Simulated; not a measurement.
Effect of the nuclear size on neutral darmstadtium, [Rn] 5f14 6d9 7s1. All-electron calculation, Dirac Kohn-Sham, LDA (Slater exchange, Perdew-Wang correlation), spin-unpolarised, spherical densities, finite nucleus; open shells fill j = l - 1/2 first; Fermi nuclear charge, rms radius 6.05 fm. Program: a radial shooting solver on a logarithmic mesh with Libxc functionals. The rms radius is varied about that value; shifts are against it.

| rms radius (fm) | total energy shift (eV) | density at nucleus (e/bohr^3) | 1s1/2 shift (meV) | 2s1/2 shift (meV) | 6s1/2 shift (meV) | 6p1/2 shift (meV) | 7s1/2 shift (meV) | 6d5/2 shift (meV) | 7p1/2 (empty) shift (meV) |
|---|---|---|---|---|---|---|---|---|---|
| 4.9446 | -753 | 3.471e+07 | -271000 | -56400 | -272 | -36.0 | -27.9 | 5.10 | -0.898 |
| 5.6225 | -294 | 3.098e+07 | -106000 | -22000 | -106 | -14.1 | -10.9 | 1.99 | -0.353 |
| 6.0522 | 0 | 2.903e+07 | 0.000 | 0.000 | 0.000 | 0.000 | 0.000 | 0.000 | 0.000 |
| 6.379 | 226 | 2.771e+07 | 81200 | 16900 | 81.2 | 10.9 | 8.33 | -1.53 | 0.273 |
| 7.2445 | 830 | 2.476e+07 | 299000 | 62000 | 298 | 40.1 | 30.6 | -5.63 | 1.01 |

Slopes of the eigenvalues against <r^2> in GHz/fm^2, as finite differences over the two radii next to the reference (eigenvalue slopes, not the field-shift constants of lines): 1s1/2 4990000, 2s1/2 1040000, 6s1/2 4990, 6p1/2 666, 7s1/2 512, 6d5/2 -93.8, 7p1/2 (empty) 16.7.

Cost: 5 timed runs behind this took 0.21 s of wall time each, on one thread (processor not recorded).
